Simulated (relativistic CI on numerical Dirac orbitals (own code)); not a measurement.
# Sensitivity of the levels of Fm81+ to α and to the nuclear radius

Computed by Dirac-Coulomb-Breit CI, orbitals from a KLI potential per configuration, derivatives by finite differences, unscaled Slater integrals, QED left out (own radial code, finite nucleus).

CI space (outside the closed core [Ne]): 3s²3p⁶3d, 3s²3p⁵3d², 3s3p⁶3d², 3s²3p⁶4s, 3s²3p⁶4p, 3p⁶3d³, 3p⁵3d⁴. Double excitations out of closed p, d and f shells are left out; levels of such configurations are missing from the list, as are those of other unlisted configurations, and high levels can miss mixing partners.

With x = (α/α₀)² − 1 an excitation energy changes as ω = ω₀ + qx; K = 2q/ω₀ is the relative enhancement. Terms are leading LS components, so labels can repeat. The field-shift factor is F = δν/δ⟨r²⟩ for the transition from the lowest level.

Lowest level 3s²3p⁶3d ²D3/2.

```csv
Level,ω₀ (cm⁻¹),q (cm⁻¹),F (GHz/fm²)
3s²3p⁶3d ²D5/2,2513265,2.617e+06,301
3s²3p⁵3d² ⁴D°3/2,3079623,351500,235
3s²3p⁵3d² ⁴D°1/2,3138955,380300,239
3s²3p⁵3d² ⁴F°5/2,3162503,344700,237
3s²3p⁵3d² ²G°7/2,3172105,322900,235
3s²3p⁵3d² ²P°3/2,3482817,385400,245
3s²3p⁵3d² ⁴D°5/2,5514850,2.953e+06,534
3s²3p⁵3d² ⁴G°9/2,5551156,2.924e+06,533
3s²3p⁵3d² ⁴F°7/2,5603485,2.943e+06,536
3s²3p⁵3d² ⁴D°3/2,5660468,2.963e+06,535
3s²3p⁵3d² ²H°11/2,5673627,2.903e+06,536
3s²3p⁵3d² ⁴P°5/2,5674975,2.95e+06,537
3s²3p⁵3d² ²G°7/2,5700184,2.932e+06,537
```

At this charge energies of transitions that change n are usually good to better than 1 %, and those within a shell (Δn = 0) to a few per cent.

(1) Which transition from the lowest level has the largest |K|?

## Answers

(1) 3s²3p⁶3d ²D5/2 at 2513265 cm⁻¹, K = 2.08.
